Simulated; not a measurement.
The numbers below are computed, except where a source is named.
Ba IV, configuration [Kr] 4d10 5p5 5d2 (not the ground configuration).

Code: a radial shooting solver on a logarithmic mesh with Libxc functionals. Model: Dirac Kohn-Sham, OLYP, spin-unpolarised, spherical densities, point nucleus; open shells fill j = l - 1/2 first.

Energy parts (Ry):
| part | energy |
|---|---|
| total | -16275.6779 |
| kinetic | 17375.0113 |
| electron-nucleus | -39455.5872 |
| Hartree | 6205.4598 |
| exchange-correlation | -400.5618 |

Orbitals (lengths in bohr, moments of r in powers of bohr; r(max) is where P^2 peaks):
| orbital | occ. | eigenvalue (Ry) | r(max) | <r^4> |
|---|---|---|---|---|
| 1s1/2 | 2 | -2738.683 | 0.01642 | 2.075e-06 |
| 2s1/2 | 2 | -435.1523 | 0.09302 | 0.0003457 |
| 2p1/2 | 2 | -410.0783 | 0.07107 | 0.0002188 |
| 2p3/2 | 4 | -382.0256 | 0.07614 | 0.0002684 |
| 3s1/2 | 2 | -93.88391 | 0.2665 | 0.01436 |
| 3p1/2 | 2 | -83.36532 | 0.2531 | 0.01348 |
| 3p3/2 | 4 | -77.93540 | 0.2642 | 0.01575 |
| 3d3/2 | 4 | -59.50673 | 0.2131 | 0.01232 |
| 3d5/2 | 6 | -58.34709 | 0.2162 | 0.01293 |
| 4s1/2 | 2 | -20.40268 | 0.6249 | 0.3792 |
| 4p1/2 | 2 | -16.57108 | 0.6368 | 0.4512 |
| 4p3/2 | 4 | -15.43397 | 0.6609 | 0.5241 |
| 4d3/2 | 4 | -9.16432 | 0.6893 | 0.8417 |
| 4d5/2 | 6 | -8.96889 | 0.6972 | 0.8828 |
| 5p1/2 | 2 | -3.52053 | 1.574 | 16.76 |
| 5p3/2 | 3 | -3.33812 | 1.633 | 19.31 |
| 5d3/2 | 2 | -1.85261 | 2.037 | 61.02 |
| 5d5/2 | 0 | -1.83045 | 2.058 | 63.61 |

The highest occupied level is 5d3/2 at -25.206 eV. The density falls to 0.001 e/bohr^3 at r = 3.93 bohr. Summed over all electrons, <r^2> = 43.68 bohr^2, which gives a Langevin (diamagnetic) susceptibility term of -34.6 x 10^-6 cm^3/mol.

The calculation behind this took 0.16 s of wall time on one thread (processor not recorded).
